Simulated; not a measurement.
Results of a calculation; reference values are marked as such.
Valence configurations of Sg+ (all share [Rn]). Level of theory: non-relativistic Kohn-Sham, r2SCAN, spin-polarised, spherical densities, point nucleus; open shells are filled with parallel spins first (spin-orbit coupling, left out, can overturn this in heavy ions); meta-GGA in the generalised Kohn-Sham scheme; relativity is left out, which matters for an element this heavy (a radial shooting solver on a logarithmic mesh with Libxc functionals). Energies are relative to 5f14 6d3 7s2; eigenvalues in eV for spin up.

| valence | E (eV) | moment (Bohr magnetons) | e(5f) | e(6d) | e(7p) | e(7s) |
|---|---|---|---|---|---|---|
| 5f14 6d4 7s1 | -5.966 | 5 | -51.852 | -14.076 | - | -10.655 |
| 5f14 6d3.5 7s1.5 | -2.858 | 4 | -53.661 | -15.174 | - | -11.085 |
| 5f14 6d3 7s2 | 0.000 | 3 | -55.392 | -16.174 | - | -11.373 |
| 5f14 6d3 7s1 7p1 | 2.193 | 5 | -56.205 | -16.989 | -8.171 | -12.481 |
| 5f14 6d3 7p2 | 6.440 | 5 | -57.179 | -17.757 | -8.633 | - |
| 5f14 6d2 7s2 7p1 | 9.641 | 3 | -59.814 | -18.971 | -8.739 | -13.196 |
| 5f13 6d4 7s2 | 40.918 | 5 | -62.344 | -17.871 | - | -11.723 |
| 5f13 6d3 7s2 7p1 | 52.202 | 5 | -66.879 | -20.861 | -8.904 | -13.589 |
| 5f12 6d5 7s2 | 85.914 | 7 | -69.295 | -19.502 | - | -12.026 |
| 5f10 6d7 7s2 | 196.81 | 7 | -83.468 | -21.674 | - | -12.196 |

NIST lists [Rn] 5f14 6d3 7s2 as the ground configuration; this level of theory puts 5f14 6d4 7s1 lower, by 5.966 eV. The energies are those of spherical high-spin densities, not of single terms. Relativity is left out, which favours d and f over s occupation in heavy atoms.

Time and hardware: 10 timed runs behind this needed 0.27 to 0.31 s of wall time each (median 0.29 s), on one thread (processor not recorded).
